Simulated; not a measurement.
Reactions of ClH$_{7}$N$_{2}$Si$_{2}$ (`N[SiH](Cl)N[SiH3]`).

Gas-phase electronic energies from the program, PBE0-D4/def2-TZVP geometries. CCSD(T)/CBS is the MP2 limit (def2-TZVPP, def2-QZVPP) plus CCSD(T) − MP2 in def2-TZVPP, frozen cores. This one scheme is used for every species, atoms too. No spin–orbit coupling; open shells (•) take unrestricted orbitals. Spin–orbit coupling would lower the free atoms: a little for Cl, Si. def2 core potentials past Kr. For Ge, Nb outer-core shells are correlated without core-valence functions, so the limit isn't a true one: a few kJ/mol of doubt a bond, and 10 to 20 or more in all where bonds break to atoms. Scalar relativity is left out up to krypton. One conformer a species, not always the lowest.

**Question.** Order these by ΔE at CCSD(T)/CBS, lowest first. (Estimate.)
A. `N[SiH](Cl)N[SiH3]` → Cl• + 7 H• + 2 N• + 2 Si•
B. `N[SiH](Cl)N[SiH3]` + `[O]=[Nb]([OH])([Cl])[Cl]` → `[SiH3]N[SiH](Cl)Cl` + `[NH2][Nb](=[O])([OH])[Cl]`
C. `N[SiH](Cl)N[SiH3]` → `N[SiH3]` + `N[Si]Cl`
D. `N[SiH](Cl)N[SiH3]` + CH₃OH → `CO[SiH](N)Cl` + `N[SiH3]`
E. `N[SiH](Cl)N[SiH3]` + `CBF` → `CB(F)[SiH3]` + `N[SiH](N)Cl`
F. `N[SiH](Cl)N[SiH3]` → `NN[SiH3]` + `[SiH]Cl`
G. `N[SiH](Cl)N[SiH3]` + `C=CF` → `C=C(F)[SiH3]` + `N[SiH](N)Cl`
H. `N[SiH](Cl)N[SiH3]` + `[NH2][GeH2][OH]` → `[NH2][GeH2][O][SiH](N)Cl` + `N[SiH3]`

**Answer.** H (-0.62 eV), D (-0.30 eV), B (+0.45 eV), G (+0.62 eV), E (+0.84 eV), C (+2.16 eV), F (+5.46 eV), A (+41.81 eV).

Largest T1 diagnostic: 0.022, for `[NH2][Nb](=[O])([OH])[Cl]`.

Wall-clock times of runs on species here (3 to 13 atoms): PBE0-D4/def2-TZVPP single point (17 runs), 0.6 to 7.5 s each on 2 to 4 threads, plus one NVIDIA H100 GPU for one of the runs; CCSD(T)/def2-QZVPP single point (5 runs), 14 s to 6.5 min each on 2 to 4 threads, plus one NVIDIA H100 GPU for one of the runs. They ran on various AMD EPYC, Arm Neoverse and Intel Xeon processors (where recorded). Some hosts and some GPUs were shared, and the program was a development build.
